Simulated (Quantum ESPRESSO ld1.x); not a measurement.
Q: These are the eigenvalues of the occupied orbitals of an atom or ion with whole-number occupations (hartree). Calculated with ld1.x of Quantum ESPRESSO 7.5: scalar-relativistic Kohn-Sham, LDA (Slater exchange, VWN5 correlation), spin-polarised, spherical densities, point nucleus.

1s down: -4671.16
1s up: -4671.16
2s up: -929.631
2s down: -929.614
2p up: -772.880
2p down: -772.864
3s up: -277.962
3s down: -277.684
3p up: -234.734
3p down: -234.439
3d up: -199.452
3d down: -199.217
4s up: -109.517
4s down: -109.130
4p up: -94.8317
4p down: -94.4728
4d up: -81.1430
4d down: -80.7891
4f up: -67.5468
4f down: -67.1381

Which element is it, and in what charge state? The configuration may be excited. Open shells, if any, are filled with parallel spins first.

A: Z = 95, americium, charge +40: Am40+ in [Kr] 4d10 4f9. The list shows which subshells hold electrons but not how many an open one holds; the 1s level, -4671.2 hartree, gives Z - s = 96.7 by -(Z - s)^2/2, which with screening and relativity narrows Z to a few neighbours, and the depths of the outer levels then fix element, charge and occupations together.

The run behind this took 0.9 s (wall time) on one thread (processor not recorded).
